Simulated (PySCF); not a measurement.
Caution: the restricted solution is unstable towards spin-unrestricted or complex orbitals, so a lower solution exists.

# H₂AlClGe (charge 0, multiplicity 1)

All values below come from B3LYP-D3(BJ)/def2-TZVP (PySCF 2.14.0). In this run the bonds changed from the drawn structure [AlH2][Ge][Cl].

The HOMO is -5.87 eV, the dipole moment is 2.21 D and the LUMO is -3.66 eV. The HOMO–LUMO gap comes out as 2.21 eV and the total energy comes out as -2780.9625 Ha. The cost is very roughly 30 core-seconds.

```xyz
5

Al    -0.6215     0.0036     0.0468
Ge     1.4470    -0.1171     1.5074
Cl     1.6705     0.0373    -0.8310
H     -1.2326     1.4271    -0.2681
H     -1.2634    -1.3509    -0.4550
```
